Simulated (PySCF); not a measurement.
**How methods differ on the ionisation energy of Cf⁸⁹⁺**

Cf⁸⁹⁺ [He] 2s2 2p5 (2P) → Cf⁹⁰⁺ [He] 2s2 2p4 (3P), as a difference of total energies. Calculation: PySCF 2.14, in an uncontracted even-tempered set (18 s from 80 bohr⁻², ratio 2.2; 13 p from 100 bohr⁻², ratio 2.2; 5 d from 400 bohr⁻², ratio 2.4; 5 f from 590 bohr⁻², ratio 2.4; 4 g from 890 bohr⁻², ratio 2.4); the spin-free X2C one-electron Hamiltonian (Gaussian nucleus). Correlated levels: nothing frozen; virtual orbitals above 40 to 60 times the deepest correlated orbital energy dropped. The calculations carry no spin-orbit coupling.

| method | ionisation energy (eV) |
| --- | --- |
| UHF | 31028.2 |
| LDA | 31017.7 |
| PBE | 31026.4 |
| PBE0 | 31027.3 |
| r2SCAN | 31035.4 |
| B2PLYP | 31029.4 |
| BLYP | 31028.6 |
| MP2 (all electrons) | 31030.3 |
| SCS-MP2 (all electrons) | 31030.3 |

**Question.** How much does correlation contribute at MP2 (all electrons)?

**Answer.** 31030.3 − (31028.2) = 2.1 eV, measured against UHF.

Spin-orbit coupling is strong in these open shells (close to jj coupling). The scalar numbers leave it out and a first-order estimate fails, so it can dominate the gap to the real levels.

For this ion Breit and QED terms and the two-electron picture change, all absent here, outweigh the differences among the correlated methods.

For comparison: 29500 ± 300 eV (theoretical estimate listed by NIST; NIST Atomic Spectra Database, ionization energies).
